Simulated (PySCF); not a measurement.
# What settings do to a single point of Lu(NH2)3

The sound run of Lu(NH2)3 (singlet in the valence; each metal's 4f electrons, 14 of them, lie in its core potential, out of spins and levels) uses PySCF 2.14.0, RKS PBE0, Lu lcecp-1-SVP with ECP60, N def2-SVP, H def2-SVP; non-relativistic Hamiltonian with scalar-relativistic core potentials where named; density fitting; no spin-orbit coupling, grid (50, 194), threshold 1e-8 Eh and 55 cycles, at the relaxed geometry:

```xyz
10

Lu   -0.0053    0.0107   -0.0356
N     2.1122    0.0073   -0.2157
H     2.7470    0.8055   -0.1955
H     2.7124   -0.8118   -0.3120
N    -1.0582    1.8384    0.2228
H    -2.0631    1.9570    0.3517
H    -0.6710    2.7820    0.2446
N    -1.0573   -1.8359   -0.0272
H    -2.0630   -1.9827    0.0614
H    -0.6537   -2.7704   -0.0946
```

There Lu1 has a Mulliken charge of 0.85 e and the dipole about the centre of mass is 0.08 D. Each run below changes one thing and starts from free metal ions and neutral atoms unless it says otherwise; with 55 cycles, smearing, a level shift and second-order steps follow where DIIS fails, and their cycles count. Energy shifts count from the sound run. On f atoms grids over 110 angular points are at least (60, 302).

```csv
change,outcome,cycles,energy shift (eV),largest force component (eV/Å),charge on Lu1 (e),dipole about the centre of mass (D)
"charge changed by +5, spin kept, limit 91 cycles",refused,–,–,–,–,–
start from a density of up to 30 smeared cycles (not counted),converged,6,0.0000,0.02,0.85,0.08
"grid (30, 86)",converged,8,-0.0047,0.05,0.85,0.08
all coordinates × 1.12,converged,9,2.92,3.75,0.99,0.11
```

(1) How does the run with this change end: cycle limit 8?

Forces carry noise of the integration grid, about 0.01 to 0.03 eV/Å.

An lcecp potential fixes the number of 4f electrons, so in runs with it no electron can move into or out of that shell.

## Answers

(1) outcome converged, cycles 8, energy shift (eV) 0.0000, largest force component (eV/Å) 0.02, charge on Lu1 (e) 0.85, dipole about the centre of mass (D) 0.08.

Cost: 6 of the runs behind this (PySCF; inputs of 10 atoms) took 2.8 s to 3.5 min of wall time each (median 4.8 s), on 2 threads of Intel Xeon 6975P-C (Granite Rapids). The hosts were shared with other jobs, which can slow a run.
